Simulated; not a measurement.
Reactions of CH$_{6}$BFOSi, SMILES `FCOB[SiH3]`.

Isolated molecules relaxed with PBE0-D4/def2-TZVP; ΔE leaves out vibrations. CBS: MP2 limit from def2 TZ/QZ plus the TZ coupled-cluster correction, frozen cores. This one scheme is used for every species. For Ga outer-core shells are correlated without core-valence functions, which leaves a few kJ/mol of doubt a bond. Scalar relativity is left out up to krypton. One conformer a species, not always the lowest. Close contacts that the SMILES don't draw, and that count in the energies: Al···F 1.96 Å in `FC[S][AlH][F]`.

```csv
reaction,CCSD/CBS(def2) (kJ/mol)
`FCOB[SiH3]` + `F[SiH3]` → `F[SiH2]B[SiH3]` + `OCF`,141
`FCOB[SiH3]` + `C=O` → `O=CB[SiH3]` + `OCF`,130
`FCOB[SiH3]` + `[F][AlH][SH]` → `FC[S][AlH][F]` + `OB[SiH3]`,-23
`FCOB[SiH3]` + `[OH][Ga]([OH])[Cl]` → `[OH][Ga]([Cl])[O][SiH3]` + `BOCF`,-128
`FCOB[SiH3]` + CH₃OH → `OCB[SiH3]` + `OCF`,124
`FCOB[SiH3]` + `BC[SiH2]F` → `BC([SiH3])[SiH2]F` + `BOCF`,-43
```

Q: Give the CCSD(T)/CBS values in the same order. (Best estimate.)

A: Computed: 143, 126, -26, -124, 126, -44 kJ/mol.

Largest T1 diagnostic: 0.021, for `O=CB[SiH3]`.

Wall times of runs on species here: PBE0-D4/def2-TZVP vibrational analysis (15 runs), 4 s to 3.1 min each. They ran on 2 to 4 threads of various AMD EPYC and Arm Neoverse processors (where recorded). Some shared hosts; development build.
